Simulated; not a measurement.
Values are calculated unless marked as measured or tabulated.
Effect of the nuclear size on neutral einsteinium, [Rn] 5f11 7s2. Level of theory: Dirac Kohn-Sham, LDA (Slater exchange, Perdew-Wang correlation), spin-unpolarised, spherical densities, finite nucleus; open shells fill j = l - 1/2 first; Fermi nuclear charge, rms radius 5.85 fm (a radial shooting solver on a logarithmic mesh with Libxc functionals). The rms radius is varied about that value; shifts are against it.

| rms radius (fm) | total energy shift (eV) | density at nucleus (e/bohr^3) | 1s1/2 shift (meV) | 2s1/2 shift (meV) | 6s1/2 shift (meV) | 6p1/2 shift (meV) | 7s1/2 shift (meV) | 5f7/2 shift (meV) | 7p1/2 (empty) shift (meV) |
|---|---|---|---|---|---|---|---|---|---|
| 5.0958 | -174 | 1.224e+07 | -65700 | -12000 | -40.0 | -0.074 | -1.79 | 5.64 | 1.16 |
| 5.3708 | -111 | 1.181e+07 | -42100 | -7680 | -25.7 | -0.050 | -1.15 | 3.62 | 0.746 |
| 5.8505 | 0 | 1.115e+07 | 0.000 | 0.000 | 0.000 | 0.000 | 0.000 | 0.000 | 0.000 |
| 6.3887 | 129 | 1.051e+07 | 48700 | 8860 | 29.6 | 0.070 | 1.32 | -4.17 | -0.861 |
| 7.0499 | 292 | 9.829e+06 | 110000 | 20100 | 67.0 | 0.177 | 3.00 | -9.46 | -1.95 |

Slopes of the eigenvalues against <r^2> in GHz/fm^2, as finite differences over the two radii next to the reference (eigenvalue slopes, not the field-shift constants of lines): 1s1/2 1830000, 2s1/2 334000, 6s1/2 1120, 6p1/2 2.44, 7s1/2 49.9, 5f7/2 -157, 7p1/2 (empty) -32.5.

Timing: 5 timed runs behind this took 0.22 to 0.23 s of wall time each (median 0.23 s), on one thread (processor not recorded).
